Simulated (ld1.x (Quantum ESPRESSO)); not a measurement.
# revPBE ultrasoft dataset for Pu (Z = 94), scalar-relativistic all-electron reference.

```
Element                 : plutonium (Pu)
Generator               : ld1.x (Quantum ESPRESSO) 7.5
Type                    : ultrasoft
Functional              : revPBE
Relativity              : scalar-relativistic
Frozen core             : [Xe] 4f14 5d10
Valence charge          : 16
Reference configuration : 5f6 6s2 6p6 6d0 7s0 7p0 (charge +2)
Partial waves           : 6s (bound): rcut 2.10, rcutus 2.20 bohr; 7s (bound, empty): rcut 2.10, rcutus 2.20 bohr; 6p (bound): rcut 2.25, rcutus 2.50 bohr; 7p (bound, empty): rcut 2.25, rcutus 2.50 bohr; 6d (bound, empty): rcut 3.10, rcutus 3.75 bohr; 6d channel at 0.45 Ry: rcut 3.10, rcutus 3.75 bohr; 5f (bound): rcut 1.05, rcutus 1.30 bohr; 5f channel at 2.65 Ry: rcut 1.05, rcutus 1.30 bohr
Local potential         : all-electron potential smoothed inside 2.45 bohr (lloc = -1)
Core correction         : none
Augmentation charge     : built from norm-conserving waves at rcut, not smoothed further
```

What the tests gave:

```json
{
  "Configuration tests": "test run stopped at test 4 of 7 (negative rho)",
  "Lowest eigenvalue of the overlap operator": "0.09 (s channel)"
}
```

An occupied level of the Bessel-basis test differs from the generator's by 1.61 Ry, so cutoffs and ghosts were not judged.

Generation and tests took about 3 s on one core of a shared server CPU.
